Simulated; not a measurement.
Reactions of CH6AlNO2Si (`O=CO[SiH2][NH][AlH2]`).

Isolated molecules relaxed with PBE0-D4/def2-TZVP; ΔE leaves out vibrations. CCSD(T)/CBS adds triple-zeta CCSD(T) − MP2 to the extrapolated MP2 energy (def2 sets, frozen cores). This one scheme is used for every species. Functionals use def2-TZVPP. B3LYP here is the variant with VWN-RPA as its local correlation; programs differ in this. For Br outer-core shells are correlated without core-valence functions, which leaves a few kJ/mol of doubt a bond. Scalar relativity is left out up to krypton. One conformer a species, not always the lowest.

```
                                                                    reaction  MP2/CBS(def2) (kJ/mol)  B3LYP-D4 (kJ/mol)
                 `O=CO[SiH2][NH][AlH2]` + H₂O → `O[SiH2][NH][AlH2]` + `O=CO`                       4                  0
                `O=CO[SiH2][NH][AlH2]` + HCl → `[AlH2][NH][SiH2]Cl` + `O=CO`                      -8                 -6
                `O=CO[SiH2][NH][AlH2]` + NH₃ → `N[SiH2]OC=O` + `[NH2][AlH2]`                      16                 14
                `O=CO[SiH2][NH][AlH2]` + HBr → `[AlH2][NH][SiH2]Br` + `O=CO`                      -7                 -1
     `O=CO[SiH2][NH][AlH2]` + `O[SiH3]` → `[AlH2][NH][SiH2]O[SiH3]` + `O=CO`                     -20                -24
       `O=CO[SiH2][NH][AlH2]` + `CC(N)O` → `CC(O)NC=O` + `O[SiH2][NH][AlH2]`                      -9                 -8
                 `O=CO[SiH2][NH][AlH2]` + H–F → `F[SiH2][NH][AlH2]` + `O=CO`                     -44                -51
`O=CO[SiH2][NH][AlH2]` + `C[SiH](O)F` → `C[SiH](F)[O][AlH2]` + `N[SiH2]OC=O`                     -52                -55
             `O=CO[SiH2][NH][AlH2]` + CH₃OH → `O=CO[SiH2]CO` + `[NH2][AlH2]`                      94                 89
   `O=CO[SiH2][NH][AlH2]` + `OB[SiH3]` → `O=CO[SiH2][SiH3]` + `OB[NH][AlH2]`                     -45                -50
```

Question: Give the CCSD(T)/CBS values in the same order. (Estimate.)

Answer: the program gave: 4, -4, 16, -2, -20, -6, -45, -52, 92, -46 kJ/mol.

Largest T1 diagnostic: 0.016, for `O=CO`.

Wall times of runs on species here (2 to 13 atoms): PBE0-D4/def2-TZVPP single point (24 runs), 0.15 to 5.5 s each; B3LYP-D4/def2-TZVPP single point (24 runs), 0.25 to 8.5 s each; PBE0-D4/def2-TZVP relaxation (24 runs), 0.65 to 94 s each; CCSD(T)/def2-TZVPP single point (24 runs), 0.25 s to 6.5 min each; PBE0-D4/def2-TZVP vibrational analysis (20 runs), 0.8 s to 4.6 min each. They ran on 2 to 4 threads of various AMD EPYC, Arm Neoverse and Intel Xeon processors (where recorded). Some hosts were shared, and the program was a development build.
